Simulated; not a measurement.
The numbers below are computed, except where a source is named.
All-electron atom: neutral indium in [Kr] 4d10 5s2 6s1 (not the ground configuration).

Code: a radial shooting solver on a logarithmic mesh with Libxc functionals. Model: Dirac Kohn-Sham, OLYP, spin-unpolarised, spherical densities, finite nucleus; Fermi nuclear charge, rms radius 4.6156 fm.

Energy parts (eV):
| part | energy |
|---|---|
| total | -160147.563 |
| kinetic | 168269.508 |
| electron-nucleus | -388455.375 |
| Hartree | 64454.261 |
| exchange-correlation | -4415.957 |

Orbitals (lengths in bohr, moments of r in powers of bohr; r(max) is where P^2 peaks; r(90%) holds 90 % of the orbital's charge):
| orbital | occ. | eigenvalue (eV) | r(max) | <r^2> | <r> | r(90%) | small-component weight |
|---|---|---|---|---|---|---|---|
| 1s1/2 | 2 | -27736.12 | 0.01922 | 0.001195 | 0.02972 | 0.0534 | 3.23e-02 |
| 2s1/2 | 2 | -4158.418 | 0.1087 | 0.01941 | 0.1281 | 0.198 | 6.82e-03 |
| 2p1/2 | 2 | -3878.775 | 0.08384 | 0.01445 | 0.1084 | 0.178 | 6.84e-03 |
| 2p3/2 | 4 | -3667.955 | 0.08827 | 0.01576 | 0.1137 | 0.185 | 6.54e-03 |
| 3s1/2 | 2 | -792.5389 | 0.3157 | 0.1388 | 0.3482 | 0.513 | 1.96e-03 |
| 3p1/2 | 2 | -679.6756 | 0.3020 | 0.1338 | 0.3392 | 0.511 | 1.90e-03 |
| 3p3/2 | 4 | -641.5308 | 0.3122 | 0.1424 | 0.3502 | 0.526 | 1.82e-03 |
| 3d3/2 | 4 | -442.1052 | 0.2562 | 0.1232 | 0.3218 | 0.508 | 1.71e-03 |
| 3d5/2 | 6 | -434.2718 | 0.2591 | 0.1258 | 0.3254 | 0.513 | 1.68e-03 |
| 4s1/2 | 2 | -123.3280 | 0.7697 | 0.8141 | 0.8478 | 1.23 | 5.15e-04 |
| 4p1/2 | 2 | -86.4495 | 0.7991 | 0.9282 | 0.9007 | 1.33 | 4.56e-04 |
| 4p3/2 | 4 | -79.7989 | 0.8239 | 0.9918 | 0.9309 | 1.37 | 4.31e-04 |
| 4d3/2 | 4 | -22.8197 | 0.9248 | 1.619 | 1.163 | 1.82 | 2.85e-04 |
| 4d5/2 | 6 | -21.9509 | 0.9348 | 1.665 | 1.179 | 1.85 | 2.78e-04 |
| 5s1/2 | 2 | -10.7282 | 2.108 | 7.137 | 2.500 | 3.71 | 6.46e-05 |
| 6s1/2 | 1 | -1.4595 | 7.115 | 70.85 | 7.941 | 11.5 | 6.21e-06 |

The highest occupied level is 6s1/2 at -1.460 eV. Summed over all electrons, <r^2> = 111.5 bohr^2, which gives a Langevin (diamagnetic) susceptibility term of -88.3 x 10^-6 cm^3/mol.

The run behind this took 0.17 s of wall time on one thread of Arm Neoverse V2. The host was shared with other jobs.
